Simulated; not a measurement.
Species: the thulium ion Tm3+. Configuration: [Kr] 4d10 4f12 5s2 5p4 6s2 (not the ground configuration). Method: Dirac Kohn-Sham, exchange-only B88, spin-unpolarised, spherical densities, point nucleus; open shells are shared between the two j in proportion to 2j + 1; computed with a radial shooting solver on a logarithmic mesh with Libxc functionals.

Normalised radial functions P(r) = r R(r) (large component), r in bohr:

| r | 4d5/2 | 5s1/2 |
|---|---|---|
| 0.001786 | 0.0000 | 0.0826 |
| 0.002402 | 0.0001 | 0.1014 |
| 0.003229 | 0.0002 | 0.1224 |
| 0.004342 | 0.0006 | 0.1439 |
| 0.005884 | 0.0013 | 0.1634 |
| 0.007911 | 0.0031 | 0.1746 |
| 0.01064 | 0.0070 | 0.1702 |
| 0.0143 | 0.0154 | 0.1402 |
| 0.01938 | 0.0339 | 0.0729 |
| 0.02606 | 0.0703 | -0.0308 |
| 0.03503 | 0.1387 | -0.1563 |
| 0.0471 | 0.2565 | -0.2575 |
| 0.06383 | 0.4398 | -0.2590 |
| 0.08582 | 0.6577 | -0.0980 |
| 0.1154 | 0.8261 | 0.1857 |
| 0.1551 | 0.7804 | 0.3924 |
| 0.2102 | 0.3435 | 0.2542 |
| 0.2827 | -0.4256 | -0.2205 |
| 0.38 | -1.1796 | -0.5801 |
| 0.5109 | -1.4673 | -0.3317 |
| 0.6869 | -1.1844 | 0.4121 |
| 0.931 | -0.6425 | 1.0180 |
| 1.252 | -0.2364 | 1.0179 |
| 1.683 | -0.0539 | 0.6074 |
| 2.263 | -0.0067 | 0.2194 |
| 3.066 | -0.0003 | 0.0421 |
| 4.123 | 0.0000 | 0.0040 |
| 5.543 | 0.0000 | 0.0001 |
| 7.452 | 0.0000 | 0.0000 |

4d5/2: eigenvalue -212.37 eV, 1 radial node at r = 0.242 bohr, <r> = 0.575 bohr, 90 % of the charge inside 0.865 bohr. 5s1/2: eigenvalue -93.511 eV, 4 radial nodes at r = 0.0241, 0.0958, 0.250, 0.589 bohr, <r> = 1.19 bohr, 90 % of the charge inside 1.70 bohr.

Cost: the calculation behind this took 0.24 s on one thread (processor not recorded).
